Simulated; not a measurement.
Task: Species: Bh2+. Configuration: [Rn] 5f14 6d4 7s1 (the NIST ground configuration). Method: scalar-relativistic Kohn-Sham, LDA (Slater exchange, Perdew-Wang correlation), spin-unpolarised, spherical densities, finite nucleus; Fermi nuclear charge, rms radius 5.97 fm (estimated from 0.836 A^(1/3) + 0.57 fm); computed with a radial shooting solver on a logarithmic mesh with Libxc functionals. Some entries of the table are withheld. Estimate them.

orbital  occ.  eigenvalue (eV)  <1/r> (bohr^-1)
1s          2        -169761.5            166.7
2s          2        -33812.18            39.38
2p          6        -26224.67            29.46
3s          2        -8952.339            14.20
3p          6        -6912.800            11.50
3d         10        -5547.495            10.43
4s          2        -2496.715              (1)
4p          6        -1835.167            5.188
4d         10        -1315.336            4.660
4f         14        -813.8178            4.312
5s          2        -626.9426            2.932
5p          6        -409.2402            2.437
5d         10              (2)            2.065
6s          2        -116.7082              (3)
6p          6         -62.6899           0.9855
5f         14         -55.2136            1.577
7s          1         -23.1573           0.4917
6d          4         -21.9310           0.6471

Result: 
(1) 4s <1/r> (bohr^-1): 6.227
(2) 5d eigenvalue (eV): -224.4178
(3) 6s <1/r> (bohr^-1): 1.283

The calculation behind this took 0.15 s on one thread (processor not recorded).
